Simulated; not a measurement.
Results of a calculation; reference values are marked as such.
Po IX, 76 electrons, occupied as [Xe] 4f14 5d8. Code: a radial shooting solver on a logarithmic mesh with Libxc functionals. Model: Dirac Kohn-Sham, PBE, spin-unpolarised, spherical densities, finite nucleus; open shells fill j = l - 1/2 first; Fermi nuclear charge, rms radius 5.5628 fm.

Radial electron density D(r) = 4 pi r^2 rho(r):

```
   r/bohr * D(r) (the largest magnitude, 159, reaches the edge; | marks zero)
 0.001429 |       *
 0.001905 |           *
 0.002562 |                *
 0.003417 |                      *
 0.004557 |                             *
 0.006127 |                                    *
 0.008171 |                                         *
   0.0109 |                                          *
  0.01454 |                                        *
  0.01954 |                                     *
  0.02607 |                                       *
  0.03477 |                                                *
  0.04674 |                                                      *
  0.06234 |                                                 *
  0.08315 |                                           *
   0.1118 |                                                *
   0.1491 |                                                 *
   0.1989 |                                  *
   0.2674 |                              *
   0.3566 |                                  *
   0.4756 |                      *
   0.6395 |           *
   0.8529 |        *
    1.138 |    *
    1.529 | *
     2.04 *
    2.721 *
    3.658 *
```

D(r) has 4 maxima, at r = 0.0104, 0.0479, 0.133, 0.340 bohr, and minima at 0.0205, 0.0852, 0.241 bohr, inside which lie 2.03, 11.03, 30.09 electrons.

Run time: the run behind this took 0.17 s of wall time on one thread (processor not recorded).
